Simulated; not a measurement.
Two members of one family (Same ligands, another metal), computed with an electronic-structure code in the gas phase; def2 core potentials for Zr, no spin–orbit coupling. The two geometries come from different levels. Binding counts from free atoms in the multiplicity of their measured ground term, without zero-point energy. A dash marks a value that wasn't run or was left out as unsound. The structures are stationary points that may keep the symmetry of their start.

First: ZrCl4 (singlet, charge 0, r2SCAN-D4/def2-SVP geometry).

```xyz
5

Zr    0.0000    0.0001   -0.0003
Cl   -1.4029   -0.7981    1.6788
Cl    2.2037   -0.0281    0.7516
Cl   -0.6056    2.1808   -0.5466
Cl   -0.1951   -1.3547   -1.8836
```

```tsv
level	HOMO (eV)	LUMO (eV)	gap (eV)	binding per atom (eV)
BLYP-D4/def2-TZVP	-8.15	-3.36	4.80	4.07
r2SCANh-D4/def2-TZVP	-9.24	-3.15	6.09	–
PBE0-D4/def2-TZVP	-9.73	-2.78	6.96	4.12
BHLYP-D4/def2-TZVP	-10.96	-1.81	9.14	3.88
LC-ωPBE/def2-TZVP	-12.52	-0.62	11.89	4.03
```

Metal–donor distances: 4 × Cl 2.33 Å.

Second: TiCl4 (singlet, charge 0, PBE-D4/def2-SVP geometry).

Cartesian coordinates in Å:
```
Ti 0.000 0.000 0.000
Cl -1.349 1.379 1.001
Cl 1.641 -0.502 1.332
Cl 0.786 0.933 -1.798
Cl -1.078 -1.809 -0.534
```

What does the change do? Estimate second minus first.


| level | Δ HOMO (eV) | Δ LUMO (eV) | Δ gap (eV) | Δ binding per atom (eV) |
| --- | --- | --- | --- | --- |
| BLYP-D4/def2-TZVP | 0.08 | -1.11 | -1.19 | – |
| r2SCANh-D4/def2-TZVP | 0.09 | -1.19 | -1.28 | – |
| PBE0-D4/def2-TZVP | 0.09 | -1.06 | -1.15 | -0.50 |
| BHLYP-D4/def2-TZVP | 0.10 | -0.99 | -1.09 | -0.66 |
| LC-ωPBE/def2-TZVP | 0.13 | -1.22 | -1.35 | -0.58 |

Metal–donor distances: 4 × Cl 2.17 Å.

Timing: 18 timed runs behind this (inputs of 5 atoms) took 2.4 to 97 s of wall time each (median 13 s), on 2 threads of Arm Neoverse N1 or Intel Xeon 6975P-C. For example: BLYP-D4/def2-TZVP single point (2 runs), 2.4 to 7 s each; LC-wPBE/def2-TZVP single point (2 runs), 3.5 to 9 s each; r2SCANh-D4/def2-TZVP single point (3 runs), 7.5 to 37 s each; r2SCAN-D4/def2-SVP relaxation, 37 s. Each time covers all that its run computed. The hosts were shared, and the program was a development build.
